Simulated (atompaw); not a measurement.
# Pseudopotential generation for Hg: PAW (atompaw), LDA (PW92), scalar-relativistic.

* Element: Hg
* Generator: atompaw 4.2.0.5
* Type: PAW
* Functional: LDA (PW92)
* Relativity: scalar-relativistic
* Frozen core: [Xe] 4f14
* Valence charge: 12
* Reference configuration: 5d10 6s1.5 6p0.5
* Partial waves: 6s (bound): rc 2.65 bohr; 6s channel at 0.08 Ry: rc 3.00 bohr; 6p (bound): rc 3.00 bohr; 6p channel at 3.45 Ry: rc 3.00 bohr; 5d (bound): rc 3.00 bohr; 5d channel at 1.9 Ry: rc 2.25 bohr
* Local potential: bessel scheme, radius 2.30 bohr
* Core correction: smooth core density matched at 2.40 bohr
* Augmentation charge: besselshape compensation charge, radius 2.35 bohr; PAW radius 3.00 bohr; waves and projectors: custom polynom2 7 10 vanderbiltortho

Q: Estimate the cutoffs (Ry, on a coarse ladder) from which the occupation-weighted sum of valence levels, in a spherical-Bessel basis at the reference potential, stays within 10 and 1 mRy of its value at 400 Ry.

A: 21 Ry and 50 Ry.

Q: Does the potential have ghost states?

A: No extra level below or beside the all-electron valence levels (s, p, d, f tested).

Q: Is the overlap operator S = 1 + Σ q|β⟩⟨β| positive definite (Bessel basis up to 400 Ry)?

A: Yes: its lowest eigenvalue is 0.64 (s channel).

Q: Which valence shell sets the plane-wave cutoff?

A: 5d: its level needs 21 Ry to come within 1 mRy, against 15 Ry for 6s.

The atompaw run behind this took 10 s on one thread (processor not recorded).
